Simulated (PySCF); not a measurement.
Intended: CH3O2 (SMILES O=C[OH2+]), charge +1, singlet, geometry from GFN2-xTB, CCSD/STO-3G in PySCF.

Here is a job for PySCF.
```python
from pyscf import gto, scf, cc

mol = gto.Mole()
mol.atom = '''
O 
C  1 1.541684
O  2 1.145723 1 117.375937
H  1 0.987140 2 113.958560 3 -8.260302
H  2 1.089633 3 136.674302 1 176.486386
H  1 0.982313 4 114.339225 2 141.288207
'''
mol.basis = 'sto-3g'
mol.charge = 1
mol.spin = 0
mol.verbose = 4
mol.build()

mf = scf.RHF(mol)
mf.max_cycle = 4
mf.kernel()

mycc = cc.CCSD(mf)
mycc.kernel()
print('E(CCSD) = %.10f' % mycc.e_tot)
```

What the program printed (banner, timings and long lists left out):

```
SCF conv_tol = 1e-09
SCF conv_tol_grad = None
SCF max_cycles = 4
direct_scf = True
direct_scf_tol = 1e-13
Set gradient conv threshold to 3.16228e-05
Initial guess from minao.
init E= -187.367669265783
  HOMO = -0.368007993038784  LUMO = 0.137586026582367  gap/eV = 13.75791
cycle= 1 E= -186.40902105217  delta_E= 0.959  |g|= 0.678  |ddm|= 2.98
  HOMO = -0.575161108139965  LUMO = -0.0107692931894585  gap/eV = 15.35788
cycle= 2 E= -186.480871200961  delta_E= -0.0719  |g|= 0.592  |ddm|= 1.35
  HOMO = -0.681498274952412  LUMO = -0.0183754772973465  gap/eV = 18.04449
cycle= 3 E= -186.565288379406  delta_E= -0.0844  |g|= 0.0532  |ddm|= 0.608
  HOMO = -0.695208863899836  LUMO = -0.0013553289566397  gap/eV = 18.88072
cycle= 4 E= -186.567344333423  delta_E= -0.00206  |g|= 0.0267  |ddm|= 0.106
SCF not converged.
SCF energy = -186.567344333423

******** <class 'pyscf.cc.ccsd.CCSD'> ********
CC2 = 0
CCSD nocc = 12, nmo = 18
max_cycle = 50
direct = 0
conv_tol = 1e-07
conv_tol_normt = 1e-05
diis_space = 6
diis_start_cycle = 0
diis_start_energy_diff = 1e+09
Init t2, MP2 energy = -186.743757777313  E_corr(MP2) -0.176413443889906
Init E_corr(CCSD) = -0.176769952447146
cycle = 1  E_corr(CCSD) = -0.184785875287262  dE = -0.00801592284  norm(t1,t2) = 0.0673683
cycle = 2  E_corr(CCSD) = -0.195591557780868  dE = -0.0108056825  norm(t1,t2) = 0.0232701
cycle = 3  E_corr(CCSD) = -0.196599285500017  dE = -0.00100772772  norm(t1,t2) = 0.010426
cycle = 4  E_corr(CCSD) = -0.199021062831453  dE = -0.00242177733  norm(t1,t2) = 0.00486767
cycle = 5  E_corr(CCSD) = -0.199007947128806  dE = 1.31157026e-05  norm(t1,t2) = 0.000855908
cycle = 6  E_corr(CCSD) = -0.198973774296774  dE = 3.4172832e-05  norm(t1,t2) = 0.000238624
cycle = 7  E_corr(CCSD) = -0.198966341608171  dE = 7.4326886e-06  norm(t1,t2) = 8.31951e-05
cycle = 8  E_corr(CCSD) = -0.198966454763041  dE = -1.1315487e-07  norm(t1,t2) = 3.39045e-05
cycle = 9  E_corr(CCSD) = -0.198965903247047  dE = 5.51515994e-07  norm(t1,t2) = 1.41275e-05
cycle = 10  E_corr(CCSD) = -0.198966302092982  dE = -3.98845935e-07  norm(t1,t2) = 5.80542e-06
cycle = 11  E_corr(CCSD) = -0.198966285167488  dE = 1.69254937e-08  norm(t1,t2) = 2.47813e-06
CCSD converged
E(CCSD) = -186.7663106185902  E_corr = -0.1989662851674884
E(CCSD) = -186.7663106186
```

Q: Why isn't this the intended calculation, and what should change?

A: max_cycle is too small for the SCF. The run doesn't converge: `SCF not converged.`. Mend: leave the default of 50.
```diff
 mf = scf.RHF(mol)
-mf.max_cycle = 4
 mf.kernel()
```
The mended run converges to -186.76670 Eh.
